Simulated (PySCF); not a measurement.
## Unknowns

- shielding tensors at PBE0/pcSseg-1 (GIAO)
- geometry from GFN2-xTB
- code: PySCF
- no relativistic terms, one computed conformer, isolated molecule, rapidly exchanging positions averaged

δ = σ(ref) − σ, references computed at the same level: ¹H (31.72 ppm), ¹³C (186.93 ppm) against TMS. Where no couplings were computed, multiplicities follow the n + 1 count of equivalent neighbours, and m marks all less simple cases (inequivalent or close neighbours, rings, F or P nearby). Shifts are as computed. Against solution values, carbons near 30 ppm lie about +3 ppm off and those near 130 ppm about +5 ppm. Of 1211 compounds with measured shifts, 218 miss one by over three times the rms of a fit or turn the order of signals round; such compounds aren't used in these exercises.

Q: C₃H₁₀OSi₄. ¹H NMR (400 MHz, computed): δ 13.17 (d, 1H), 7.45 (m, 1H), 6.47 (m, 1H), 6.27 (m, 1H), 5.13 (m, 1H), 4.92 (m, 1H), 4.24 (m, 2H), 4.10 (m, 2H). ¹³C{¹H} NMR (computed): δ 261.0, 141.7, 139.5. Identify the compound.

A: SMILES C([Si@H]1[SiH2][Si@@H](C=C)[SiH2]1)=O. Rings plus π bonds: 3 (1 ring in the answer). 3 carbon signals for 3 carbons: no two carbons are equivalent. Carbon types of the structure: 2 × CH, 1 × CH2, leaving 6 H on heteroatoms. δC 261.0: carbonyl carbon. δC 141.7: terminal =CH2 carbon; an sp2 carbon of a C=C bond. δC 139.5: alkene CH; as expected for a trigonal carbon in a double bond. δH 13.17: hydrogen on a carbonyl carbon.

The shifts were computed for this structure.

Q: C₆H₉N. ¹H NMR (400 MHz, computed): δ 6.13 (m, 1H), 5.89 (m, 1H), 5.60 (m, 1H), 1.43 (s, 6H). ¹³C{¹H} NMR (computed): δ 149.0 (CH), 127.9 (C), 123.6 (CH2), 35.6 (C), 30.9 (CH3). Give a structure.

A: SMILES C=CC(C)(C)C#N. Rings plus π bonds: 3 (no ring in the answer). 5 carbon signals for 6 carbons: some carbons are equivalent by symmetry or fast rotation. Carbon types of the structure: 2 × C, 1 × CH, 1 × CH2, 2 × CH3, which accounts for all hydrogens. δC 149.0: alkene CH; an sp2 carbon of a C=C bond. δC 127.9: nitrile carbon; typical of a nitrile. δC 123.6: terminal =CH2 carbon; as expected for a trigonal carbon in a double bond. δH 5.89: hydrogen on an alkene CH; olefinic region.

The data come from this structure; uniqueness wasn't tested.

Q: C₉H₇N₃. ¹H NMR (500 MHz, computed): δ 8.34 (d, 1H), 7.82 (m, 1H), 7.73 (m, 1H), 7.68 (m, 1H), 4.31 (s, 3H). ¹³C{¹H} NMR (computed): δ 144.2 (C), 135.1 (C), 131.9 (CH), 128.2 (CH), 126.6 (CH), 121.7 (C), 118.9 (C), 113.4 (CH), 37.7 (CH3). Give a structure.

A: `Cn1nc(C#N)c2ccccc12`. Rings plus π bonds: 8 (2 rings in the answer). 9 carbon signals for 9 carbons: no two carbons are equivalent. Carbon types of the structure: 4 × C, 4 × CH, 1 × CH3, which accounts for all hydrogens. δC 144.2, 135.1: ring-fusion aromatic carbon. δC 131.9, 128.2, 126.6, 113.4: aromatic CH. δC 121.7: substituted aromatic carbon next to a ring nitrogen. δC 118.9: nitrile carbon; C≡N carbons fall here, among the sp2 signals but without a proton.

This is the structure that produced the data.

Run times: 3 timed runs behind this (PBE0/pcSseg-1 NMR shielding; inputs of 16 to 19 atoms) took 20 to 43 s of wall time each, on one thread of Intel Xeon Platinum 8488C (where recorded). Some hosts were shared, so the times are rough.
